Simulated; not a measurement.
# One elementary step

Start structure (C$_{3}$H$_{13}$InO$_{2}$, closed shell), relaxed at PBE0-D4/def2-TZVP:

```xyz
19
angstrom
In -0.6320 -0.3468 -0.4671
C 1.4723 -0.5907 -1.0334
C -1.8086 1.0925 -1.5746
C -1.5455 -1.9667 0.6559
H 0.7682 1.1290 1.5757
O -0.1970 0.9676 1.4871
H 2.6395 0.6733 0.6189
O 2.4943 1.1961 1.4181
H 1.5532 -1.2320 -1.9150
H 1.9311 0.3660 -1.3053
H 2.0522 -1.0788 -0.2426
H -1.2302 1.9984 -1.7668
H -2.1173 0.6793 -2.5380
H -2.7085 1.3667 -1.0210
H -2.4217 -1.6202 1.2093
H -0.8377 -2.4088 1.3613
H -1.8776 -2.7604 -0.0180
H -0.4756 0.5020 2.2799
H 2.9412 2.0338 1.2754
```

The step: C₃H₁₁InO ([CH3][In]([CH3])([CH3])[OH2]) + H₂O → C₂H₉InO₂ ([CH3][In]([CH3])([OH])[OH2]) + CH₄; bonds formed: In1–O8, C2–H7; bonds broken: In1–C2, H7–O8. Basis: def2-TZVPP and def2-QZVPP; cores frozen in the correlated methods. Filled d shells of the heavier atoms are correlated. Core potentials replace the inner electrons of the atoms past krypton. The def2 sets are not built for correlating such inner shells, so the correlated values are less sure here. Extrapolation: Hartree–Fock as exp(−7.88 √X), correlation as X^−2.97. Energies below are by CCSD(T) at an estimated basis limit (MP2 extrapolated from triple and quadruple zeta, plus CCSD(T) − MP2 in triple zeta).

Problem. What are the electronic barrier and the energy of the step, from the start structure to the end structure? (To be estimated.)

Solution. Computed: Barrier 22.66 kcal/mol; step energy -14.66 kcal/mol (downhill); reverse barrier, their difference, 37.32 kcal/mol. Barrier and step energy count from the start structure, the reverse barrier from the end structure.

The saddle point: One imaginary mode of 1121i cm⁻¹.
```
  pair  start (Å)  saddle (Å)  end (Å)
In1–O8       3.96        2.36     2.08
 C2–H7       2.39        1.47     1.09
In1–C2       2.19        2.45     3.53
 H7–O8       0.97        1.18     2.75
```

Zero-point energy (harmonic, PBE0-D4): ZPE is 97.48 kcal/mol at the start and 94.85 kcal/mol at the saddle, so the barrier goes from 22.66 to 20.03 kcal/mol.

The T1 diagnostic stays at or below 0.013.

Labels in which every atom is bracketed show which atoms are joined, not bond orders.

For scale, one of the runs: CCSD(T)/def2-TZVPP, 387 basis functions, launched by `dft run in.yaml --threads 4 --pin off --events-out ev --progress --plain --max-ram 66560MiB --backend cuda --devices 0, --max-vram 37GiB`. Time: 41 s of wall clock on 4 CPU threads of an AMD EPYC 7R13 and a share of one NVIDIA H100; the host was shared. Peak host memory: 1.6 GiB.
